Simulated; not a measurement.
Reactions of CH5BO3, SMILES `BOC(O)O`.

Program: an electronic-structure code. Geometries: PBE0-D4/def2-TZVP. ΔE: electronic, gas phase. CBS: MP2 limit from def2 TZ/QZ plus the TZ coupled-cluster correction, frozen cores. This one scheme is used for every species. Double bonds are as drawn, so ΔE can hold a change between cis and trans. DFT in def2-TZVPP. B3LYP here is the variant with VWN-RPA as its local correlation; programs differ in this. For Ga, Se outer-core shells are correlated without core-valence functions, which leaves a few kJ/mol of doubt a bond. Scalar relativity is left out up to krypton. Each species was taken in one conformer, which may not be the lowest.

| reaction | r2SCAN-D4 (kJ/mol) | ωB97X-V (kJ/mol) | B2PLYP (kJ/mol) | B3LYP-D4 (kJ/mol) |
| --- | --- | --- | --- | --- |
| `BOC(O)O` + `[OH][AlH][OH]` → `B[O][AlH][OH]` + `OC(O)O` | -5 | -5 | -5 | -6 |
| `BOC(O)O` + `[SiH3][GaH][SH]` → `B[S][GaH][SiH3]` + `OC(O)O` | 55 | 57 | 60 | 59 |
| `BOC(O)O` + `O[SiH3]` → `OC(O)O[SiH3]` + `BO` | -6 | -7 | -5 | -6 |
| `BOC(O)O` + `C[SeH]` → `C[Se]C(O)O` + `BO` | 6 | 9 | 6 | 4 |
| `BOC(O)O` + `[SiH3]/C=C/Cl` → `B/C([SiH3])=C\Cl` + `OC(O)O` | 116 | 119 | 121 | 119 |
| `BOC(O)O` + `CSC=N` → `BN=CSC` + `OC(O)O` | 9 | 23 | 18 | 12 |
| `BOC(O)O` + `C[SiH2]N[SiH3]` → `BN([SiH3])[SiH2]C` + `OC(O)O` | 11 | 12 | 15 | 12 |
| `BOC(O)O` + `OCS` → `BSCO` + `OC(O)O` | 18 | 27 | 27 | 27 |

Question: Give the CCSD(T)/CBS values in the same order. (An estimate is asked.)

Answer: Computed: -4, 54, -6, 1, 117, 22, 9, 24 kJ/mol.

Largest T1 diagnostic: 0.015, for `BN=CSC`.

Wall times of runs on species here (5 to 15 atoms): PBE0-D4/def2-TZVPP single point (19 runs), 0.45 to 6 s each on 2 to 4 threads, plus one NVIDIA H100 GPU for one of the runs; PBE0-D4/def2-TZVP vibrational analysis (15 runs), 11 s to 2.5 min each on 2 to 4 threads, plus one NVIDIA H100 GPU for 2 of the runs. They ran on various AMD EPYC, Arm Neoverse and Intel Xeon processors (where recorded). Some hosts and some GPUs were shared, and the program was a development build.
